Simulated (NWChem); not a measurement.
System: C2H10AlN; SMILES of its parts N.[CH3][AlH][CH3]

NWChem printed, in part:

```
             Northwest Computational Chemistry Package (NWChem) 7.3.0
             --------------------------------------------------------

 C1  symmetry detected

                             Geometry "geometry" -> ""
                             -------------------------

 Output coordinates in angstroms (scale by  1.889725989 to convert to a.u.)

  No.       Tag          Charge          X              Y              Z
 ---- ---------------- ---------- -------------- -------------- --------------
    1 Al                  13.0000     0.23771197     0.00103502    -0.45995500
    2 H                    1.0000    -0.16766398     0.00045170    -1.97578885
    3 C                    6.0000     0.82359548     1.76232085     0.28888556
    4 H                    1.0000     0.43906017     2.60767194    -0.29433763
    5 H                    1.0000     1.91381258     1.86856118     0.26986110
    6 H                    1.0000     0.53077946     1.95273473     1.32866843
    7 C                    6.0000     0.83014449    -1.75895380     0.28835380
    8 H                    1.0000     1.92074887    -1.86113247     0.26929774
    9 H                    1.0000     0.44875538    -2.60555334    -0.29512529
   10 H                    1.0000     0.53803934    -1.95076961     1.32807968
   11 N                    7.0000    -1.75993721    -0.00423799     0.16639687
   12 H                    1.0000    -2.20610815    -0.82630228    -0.22579639
   13 H                    1.0000    -2.20916724     0.81853697    -0.22554847
   14 H                    1.0000    -1.90139129    -0.00819044     1.17189047

 Effective nuclear repulsion energy (a.u.)     167.7614145028

                                Z-matrix (autoz)
                                --------

 Units are Angstrom for bonds and degrees for angles

      Type          Name      I     J     K     L     M      Value
      ----------- --------  ----- ----- ----- ----- ----- ----------
    1 Stretch                  1     2                       1.56910
    2 Stretch                  1     3                       2.00154
    3 Stretch                  1     7                       2.00212
    4 Stretch                  1    11                       2.09355
    5 Stretch                  3     4                       1.09665
    6 Stretch                  3     5                       1.09555
    7 Stretch                  3     6                       1.09688
    8 Stretch                  7     8                       1.09555
    9 Stretch                  7     9                       1.09665
   10 Stretch                  7    10                       1.09688
   11 Stretch                 11    12                       1.01424
   12 Stretch                 11    13                       1.01606
   13 Stretch                 11    14                       1.01540
   14 Bend                     1     3     4               112.13004
   15 Bend                     1     3     5               111.72367
   16 Bend                     1     3     6               115.42151
   17 Bend                     1     7     8               111.71892
   18 Bend                     1     7     9               112.13911
   19 Bend                     1     7    10               115.41720
   20 Bend                     1    11    12               107.82489
   21 Bend                     1    11    13               107.72365
   22 Bend                     1    11    14               115.41675
   23 Bend                     2     1     3               115.93695
   24 Bend                     2     1     7               115.92460
   25 Bend                     2     1    11                92.43635
   26 Bend                     3     1     7               123.16786
   27 Bend                     3     1    11                99.76403
   28 Bend                     4     3     5               105.36412
   29 Bend                     4     3     6               106.06438
   30 Bend                     5     3     6               105.38369
   31 Bend                     7     1    11                99.68969
   32 Bend                     8     7     9               105.36413
   33 Bend                     8     7    10               105.38369
   34 Bend                     9     7    10               106.06439
   35 Bend                    12    11    13               108.22061
   36 Bend                    12    11    14               108.57085
   37 Bend                    13    11    14               108.87739
   38 Torsion                  2     1     3     4          22.63960
   39 Torsion                  2     1     3     5         -95.38934
   40 Torsion                  2     1     3     6         144.24301
   41 Torsion                  2     1     7     8          95.39535
   42 Torsion                  2     1     7     9         -22.63646
   43 Torsion                  2     1     7    10        -144.24391
   44 Torsion                  2     1    11    12          58.24831
   45 Torsion                  2     1    11    13         -58.33977
   46 Torsion                  2     1    11    14         179.79419
   47 Torsion                  3     1     7     8         -58.59063
   48 Torsion                  3     1     7     9        -176.62245
   49 Torsion                  3     1     7    10          61.77011
   50 Torsion                  3     1    11    12         175.09045
   51 Torsion                  3     1    11    13          58.50237
   52 Torsion                  3     1    11    14         -63.36367
   53 Torsion                  4     3     1     7         176.62265
   54 Torsion                  4     3     1    11         -74.92605
   55 Torsion                  5     3     1     7          58.59372
   56 Torsion                  5     3     1    11         167.04502
   57 Torsion                  6     3     1     7         -61.77393
   58 Torsion                  6     3     1    11          46.67736
   59 Torsion                  7     1    11    12         -58.57121
   60 Torsion                  7     1    11    13        -175.15929
   61 Torsion                  7     1    11    14          62.97467
   62 Torsion                  8     7     1    11        -167.08008
   63 Torsion                  9     7     1    11          74.88810
   64 Torsion                 10     7     1    11         -46.71934

  pbe96 is a nonlocal functional; adding pw91lda local functional.

                           NWChem Geometry Optimization
                           ----------------------------

 maximum gradient threshold         (gmax) =   0.000450
 rms gradient threshold             (grms) =   0.000300
 maximum cartesian step threshold   (xmax) =   0.001800
 rms cartesian step threshold       (xrms) =   0.001200
 fixed trust radius                (trust) =   0.300000
 source of zmatrix                         =   autoz

          -------------------
          Energy Minimization
          -------------------

 Using diagonal initial Hessian
 Scaling for Hessian diagonals: bonds = 1.00  angles = 0.25  torsions = 0.10

          --------
          Step   0

                                 NWChem DFT Module
                                 -----------------

 Summary of "ao basis" -> "ao basis" (spherical)
 ------------------------------------------------------------------------------
       Tag                 Description            Shells   Functions and Types
 ---------------- ------------------------------  ------  ---------------------
 Al                         def2-svp                 8       18   4s3p1d
 H                          def2-svp                 3        5   2s1p
 C                          def2-svp                 6       14   3s2p1d
 N                          def2-svp                 6       14   3s2p1d

[...]

      ----------------------
      Optimization converged
      ----------------------

  Step       Energy      Delta E   Gmax     Grms     Xrms     Xmax
  ---- ---------------- -------- -------- -------- -------- --------
@   15    -378.94046908 -8.0D-08  0.00004  0.00001  0.00067  0.00160
                                     ok       ok       ok       ok

                                Z-matrix (autoz)
                                --------

 Units are Angstrom for bonds and degrees for angles

      Type          Name      I     J     K     L     M      Value     Gradient
      ----------- --------  ----- ----- ----- ----- ----- ---------- ----------
    1 Stretch                  1     2                       1.62395   -0.00001
    2 Stretch                  1     3                       1.99179    0.00001
    3 Stretch                  1     7                       1.99179    0.00001
    4 Stretch                  1    11                       2.10042   -0.00004
    5 Stretch                  3     4                       1.11237    0.00000
    6 Stretch                  3     5                       1.11223   -0.00001
    7 Stretch                  3     6                       1.11273   -0.00001
    8 Stretch                  7     8                       1.11223   -0.00001
    9 Stretch                  7     9                       1.11237    0.00000
   10 Stretch                  7    10                       1.11273   -0.00001
   11 Stretch                 11    12                       1.02994   -0.00001
   12 Stretch                 11    13                       1.02996    0.00001
   13 Stretch                 11    14                       1.03025   -0.00002
   14 Bend                     1     3     4               113.42957    0.00000
   15 Bend                     1     3     5               110.65325    0.00000
   16 Bend                     1     3     6               113.08513    0.00000
   17 Bend                     1     7     8               110.65199    0.00000
   18 Bend                     1     7     9               113.42962    0.00000
   19 Bend                     1     7    10               113.08635    0.00000
   20 Bend                     1    11    12               111.44328    0.00000
   21 Bend                     1    11    13               111.44688    0.00001
   22 Bend                     1    11    14               112.38406    0.00000
   23 Bend                     2     1     3               117.12637   -0.00000
   24 Bend                     2     1     7               117.12605   -0.00000
   25 Bend                     2     1    11                97.45243    0.00000
   26 Bend                     3     1     7               117.95321    0.00000
   27 Bend                     3     1    11               100.31710   -0.00000
   28 Bend                     4     3     5               105.84905   -0.00000
   29 Bend                     4     3     6               107.33837   -0.00000
   30 Bend                     5     3     6               105.95792    0.00000
   31 Bend                     7     1    11               100.31851   -0.00000
   32 Bend                     8     7     9               105.84841   -0.00000
   33 Bend                     8     7    10               105.95796   -0.00000
   34 Bend                     9     7    10               107.33888   -0.00000
   35 Bend                    12    11    13               107.00818   -0.00000
   36 Bend                    12    11    14               107.13575   -0.00000
   37 Bend                    13    11    14               107.12490   -0.00001
   38 Torsion                  2     1     3     4          44.58164    0.00000
   39 Torsion                  2     1     3     5         -74.19745    0.00000
   40 Torsion                  2     1     3     6         167.11381   -0.00000
   41 Torsion                  2     1     7     8          74.15425   -0.00000
   42 Torsion                  2     1     7     9         -44.62316   -0.00000
   43 Torsion                  2     1     7    10        -167.15701    0.00000
   44 Torsion                  2     1    11    12          59.73966   -0.00000
   45 Torsion                  2     1    11    13         -59.72821   -0.00000
   46 Torsion                  2     1    11    14        -179.98858    0.00000
   47 Torsion                  3     1     7     8         -74.25682   -0.00000
   48 Torsion                  3     1     7     9         166.96577   -0.00000
   49 Torsion                  3     1     7    10          44.43191    0.00000
   50 Torsion                  3     1    11    12         179.15967   -0.00000
   51 Torsion                  3     1    11    13          59.69181   -0.00000
   52 Torsion                  3     1    11    14         -60.56856    0.00000
   53 Torsion                  4     3     1     7        -167.00739    0.00000
   54 Torsion                  4     3     1    11         -59.38684   -0.00000
   55 Torsion                  5     3     1     7          74.21352    0.00000
   56 Torsion                  5     3     1    11        -178.16592    0.00000
   57 Torsion                  6     3     1     7         -44.47522   -0.00000
   58 Torsion                  6     3     1    11          63.14533   -0.00000
   59 Torsion                  7     1    11    12         -59.68037   -0.00000
   60 Torsion                  7     1    11    13        -179.14824    0.00000
   61 Torsion                  7     1    11    14          60.59139    0.00000
   62 Torsion                  8     7     1    11         178.12344    0.00000
   63 Torsion                  9     7     1    11          59.34603    0.00000
   64 Torsion                 10     7     1    11         -63.18783    0.00000

                         Geometry "geometry" -> "geometry"
                         ---------------------------------

 Output coordinates in angstroms (scale by  1.889725989 to convert to a.u.)

  No.       Tag          Charge          X              Y              Z
 ---- ---------------- ---------- -------------- -------------- --------------
    1 Al                  13.0000     0.22404947     0.00044862    -0.49989615
    2 H                    1.0000    -0.01252334     0.00045773    -2.10652629
    3 C                    6.0000     0.82630977     1.70830991     0.32938986
    4 H                    1.0000     0.27081464     2.59888096    -0.03893872
    5 H                    1.0000     1.89694171     1.90083896     0.09757594
    6 H                    1.0000     0.74940103     1.70525044     1.43945455
    7 C                    6.0000     0.83333086    -1.70543912     0.32832752
    8 H                    1.0000     1.90453804    -1.89378831     0.09573226
    9 H                    1.0000     0.28100303    -2.59797570    -0.04001498
   10 H                    1.0000     0.75713960    -1.70312875     1.43844103
   11 N                    7.0000    -1.79671694    -0.00385586     0.07302533
   12 H                    1.0000    -2.28904193    -0.83277783    -0.28929734
   13 H                    1.0000    -2.29253673     0.82317138    -0.28892943
   14 H                    1.0000    -1.91432935    -0.00421996     1.09653844

 Effective nuclear repulsion energy (a.u.)     167.3020194131

                Final and change from initial internal coordinates
                --------------------------------------------------

                                Z-matrix (autoz)
                                --------

 Units are Angstrom for bonds and degrees for angles

[...]
```

Level: PBE-D3(BJ)/def2-SVP. No frequency run checked for a minimum.

### Question
Write an input that gives this output.

### Answer
This is not unique; one that fits is the input that was run:
```
start job
memory heap 200 mb stack 900 mb global 1100 mb
geometry units angstroms
  Al    -0.340988    -0.162007     0.313899
  H     -1.410514    -1.308470     0.375697
  C      1.336535    -0.472368     1.360676
  H      1.517822    -1.538270     1.544042
  H      1.286210    -0.011526     2.353306
  H      2.254866    -0.082291     0.904984
  C     -1.038773     1.663490    -0.121026
  H     -1.229689     2.250750     0.783904
  H     -1.998807     1.623854    -0.649609
  H     -0.378278     2.285412    -0.737555
  N      0.311788    -0.751578    -1.585900
  H     -0.485298    -0.718472    -2.212184
  H      0.624243    -1.716163    -1.520059
  H      1.058972    -0.190624    -1.983504
end
basis spherical
  * library def2-svp
end
dft
  xc xpbe96 cpbe96
  disp vdw 4
  iterations 150
end
driver
  maxiter 120
end
task dft optimize
```
